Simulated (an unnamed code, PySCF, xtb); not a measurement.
Reaction R1 + R2 → P1, each structure at its B3LYP-D3(BJ)/def2-TZVP stationary point, reached from a drawn start (curvature not checked).
R1, C3H9Ga (SMILES [CH3][Ga]([CH3])[CH3]) (charge 0, multiplicity 1):
```xyz
13

Ga    -0.001    -0.001    -0.001
C     -0.281     1.965     0.105
C      1.828    -0.754     0.204
C     -1.547    -1.212    -0.311
H      0.279     2.466    -0.689
H      0.102     2.351     1.054
H     -1.331     2.246     0.016
H      2.599     0.016     0.238
H      2.054    -1.442    -0.614
H      1.885    -1.335     1.130
H     -1.984    -1.010    -1.292
H     -1.272    -2.265    -0.269
H     -2.331    -1.025     0.428
```
P1, C3H11GaO (SMILES O.[CH3][Ga]([CH3])[CH3]) (charge 0, multiplicity 1):
```xyz
16

Ga     0.129     0.019    -0.271
C     -0.113     1.999    -0.087
C      1.969    -0.734    -0.376
C     -1.418    -1.072    -0.924
H      0.066     2.490    -1.047
H      0.595     2.430     0.626
H     -1.126     2.265     0.224
H      2.367    -0.623    -1.388
H      1.979    -1.799    -0.133
H      2.650    -0.219     0.305
H     -1.446    -1.067    -2.017
H     -1.338    -2.117    -0.615
H     -2.378    -0.679    -0.578
O     -0.308    -0.397     1.938
H     -1.106    -0.939     1.984
H     -0.523     0.444     2.359
```
R2, H2O (SMILES O) (charge 0, multiplicity 1, Z-matrix in Å and degrees):
```
O
H 1 0.9627
H 1 0.9627 2 105.24
```

P less R. No zero-point or thermal terms; no spin–orbit coupling. One arrangement of each flexible species, with no search for the lowest. No counterpoise correction.

Correlated levels freeze the cores. In cc and def2 sets filled d and f shells under p-block atoms count as core. CBS(a, b) extrapolates the correlation energy as X⁻³ and adds the Hartree–Fock energy of set b.

Run with the unnamed code with Gaussian orbitals; PySCF for the D3/D4 terms; xtb for the GFN methods. No computed number here is a measurement.

The comparison value is -11.49 kcal/mol (MP2/CBS(aug-cc-pVTZ, aug-cc-pVQZ) + ΔCCSD(T)/aug-cc-pVDZ). It is a level with limits of its own, not the exact answer.

**Question.** Order these levels by how close they come to the comparison value for the reaction energy, closest first: PBE/def2-TZVPPD, PBE0-D3(BJ)/def2-TZVPPD, GFN2-xTB, HF/aug-cc-pVQZ, B97M-V/def2-TZVPPD. Give each level's value less the comparison value.

**Answer.** B97M-V/def2-TZVPPD (0.45 kcal/mol), PBE0-D3(BJ)/def2-TZVPPD (0.86 kcal/mol), PBE/def2-TZVPPD (3.34 kcal/mol), HF/aug-cc-pVQZ (4.19 kcal/mol), GFN2-xTB (-7.97 kcal/mol)
